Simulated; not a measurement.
Consider the formal exchange of groups at a B–C bond: `CBC(Cl)Br` + `CBF` → `CBBF` + `CC(Cl)Br`.

Program: an electronic-structure code. Geometries: PBE0-D4/def2-TZVP. ΔE: electronic, gas phase. CCSD(T)/CBS adds triple-zeta CCSD(T) − MP2 to the extrapolated MP2 energy (def2 sets, frozen cores). This one scheme is used for every species. DFT in def2-TZVPP. B3LYP here is the variant with VWN-RPA as its local correlation; programs differ in this. For Br outer-core shells are correlated without core-valence functions, which leaves a few kJ/mol of doubt a bond. Scalar relativity is left out up to krypton. Each species was taken in one conformer, which may not be the lowest. Close contacts that the SMILES don't draw, and that count in the energies: Br···B 2.46 Å in `CBC(Cl)Br`.

`CBC(Cl)Br`:

```xyz
10

C     0.391    0.537    1.207
B     0.582   -0.011   -0.234
C    -0.615   -0.319   -1.192
Cl   -2.193    0.361   -0.876
Br   -0.459   -2.214   -0.591
H     1.128    0.144    1.909
H    -0.613    0.402    1.613
H     0.573    1.621    1.154
H     1.664   -0.160   -0.724
H    -0.457   -0.360   -2.264
```

`CBF`:

Z-matrix (Å, degrees):
```
C
B 1 1.553
H 1 1.096 2 109.6
H 1 1.091 2 114.0 3 122.5
H 1 1.096 2 109.7 3 -114.9
F 2 1.327 1 120.6 3 -122.2
H 2 1.202 1 123.5 3 57.8
```

`CBBF`:

Z-matrix (Å, degrees):
```
C
B 1 1.557
H 1 1.104 2 103.1
H 1 1.091 2 116.5 3 116.2
H 1 1.092 2 114.3 3 -113.6
B 2 1.683 1 124.7 3 -99.1
H 2 1.205 1 117.2 3 80.5
F 6 1.331 2 122.4 1 87.4
H 6 1.210 2 122.4 1 -93.1
```

`CC(Cl)Br`:

Z-matrix (Å, degrees):
```
C
C 1 1.503
H 1 1.090 2 110.7
H 1 1.091 2 109.8 3 120.3
H 1 1.092 2 109.4 3 -119.9
Cl 2 1.770 1 111.2 3 61.3
Br 2 1.948 1 110.6 3 -62.1
H 2 1.086 1 112.9 3 -179.0
```

| level | ΔE (kJ/mol) | difference from CCSD(T)/CBS |
| --- | --- | --- |
| PBE-D4 | 98.1 | 4.6 |
| r2SCAN-D4 | 100.6 | 7.1 |
| ωB97X-V | 87.3 | -6.2 |
| ωB97M-V | 97.2 | 3.7 |
| r2SCAN | 99.9 | 6.4 |
| B3LYP | 88.9 | -4.6 |
| CCSD/def2-TZVPP | 91.0 | -2.5 |
| HF/def2-QZVPP | 75.4 | -18.1 |
| SCS-MP2/def2-QZVPP | 92.0 | -1.5 |
| CCSD/CBS(def2) | 89.4 | -4.1 |
| CCSD(T)/CBS | 93.5 | 0 |

Largest T1 diagnostic among the species: 0.012.

The D4 term adds +4.7 kJ/mol with B3LYP and +2.6 kJ/mol with PBE0; it sums over pairs of atoms, weighted by their polarisabilities, and B3LYP, whose exchange is more repulsive, gets the larger term. In def2-TZVPP, CCSD(T) changes the Hartree–Fock value by +19.3 kJ/mol (the triples alone add +4.2 kJ/mol) and MP2 changes it by +25.6 kJ/mol.

CCSD(T)/CBS has its own doubt, a few kJ/mol and more with outer-core shells, so smaller differences from it don't rank the levels.

Wall times of runs on species here (7 to 10 atoms): PBE0-D4/def2-TZVPP single point (4 runs), 1.7 to 4.3 s each on 2 to 4 threads; r2SCAN-D4/def2-TZVPP single point (4 runs), 2.3 to 6.5 s each on 2 to 4 threads; B97M-V/def2-TZVPP single point (3 runs), 4.8 to 8 s each on 2 to 4 threads; CCSD(T)/def2-QZVPP single point, 14 s on one NVIDIA H100 GPU, with 2 threads; PBE0-D4/def2-TZVP relaxation (4 runs), 18 to 50 s each on 2 to 4 threads; PBE0-D4/def2-TZVP vibrational analysis (3 runs), 48 to 96 s each on 2 to 4 threads. They ran on various AMD EPYC and Arm Neoverse processors (where recorded). Some hosts and some GPUs were shared, and the program was a development build.
